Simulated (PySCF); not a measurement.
## Electron correlation in Am⁸¹⁺ (americium, charge +81)

[Ne] 3s2 3p2, high-spin 3P determinant. All numbers are calculated (PySCF 2.14, the spin-free X2C one-electron Hamiltonian (Gaussian nucleus), in an even-tempered Gaussian basis (16 s from 30 bohr⁻², ratio 2.5; 13 p from 38 bohr⁻², ratio 2.5; 4 d from 140 bohr⁻², ratio 2.7; 4 f from 220 bohr⁻², ratio 2.7)). Frozen: 1s2; 12 electrons correlated; the 18 highest virtual orbitals of each spin left out.

```csv
level,correlation energy (mhartree)
CCSD,-577.29
(T),-0.22
CCSD(T),-577.51
```

Diagnostics: T1 = 0.00012, D1 = 0.0005, largest double amplitude 0.016.

Spin-orbit coupling is strong in this species (close to jj coupling), so the high-spin LS determinant is a model state, not a physical level.

Cost of the coupled-cluster step: roughly 60 core-seconds, for 12 correlated electrons.

Iterations:

```
CC2 = 0
CCSD nocc = (np.int64(7), np.int64(5)), nmo = (84, 84)
frozen orbitals [[0, 85, 86, 87, 88, 89, 90, 91, 92, 93, 94, 95, 96, 97, 98, 99, 100, 101, 102], [0, 85, 86, 87, 88, 89, 90, 91, 92, 93, 94, 95, 96, 97, 98, 99, 100, 101, 102]]
max_cycle = 100
direct = 0
conv_tol = 1e-08
conv_tol_normt = 1e-06
diis_space = 8
diis_start_cycle = 0
Init t2, MP2 energy = -0.569883196661859
Init E_corr(UCCSD) = -0.56988319666186
cycle = 1  E_corr(UCCSD) = -0.576501345022897  dE = -0.00661814836  norm(t1,t2) = 0.00249551
cycle = 2  E_corr(UCCSD) = -0.57720648498652  dE = -0.000705139964  norm(t1,t2) = 0.000278049
cycle = 3  E_corr(UCCSD) = -0.577289446078276  dE = -8.29610918e-05  norm(t1,t2) = 3.29775e-05
cycle = 4  E_corr(UCCSD) = -0.57728911325725  dE = 3.32821026e-07  norm(t1,t2) = 7.15445e-07
cycle = 5  E_corr(UCCSD) = -0.577289113974593  dE = -7.1734374e-10  norm(t1,t2) = 9.80101e-09
UCCSD converged
E(UCCSD) = -21345.44119737676  E_corr = -0.5772891139745933
UCCSD(T) correction = -0.000215389551515478
```

At this charge the one-electron X2C treatment keeps the bare 1/r₁₂, with no two-electron picture change or Breit term. The effect here is smaller than on the frozen 1s shell; and a scalar Hamiltonian misses the large spin-orbit splitting of the p shells.

Spin-orbit coupling is strong in this species, so the high-spin LS determinant is a model state.
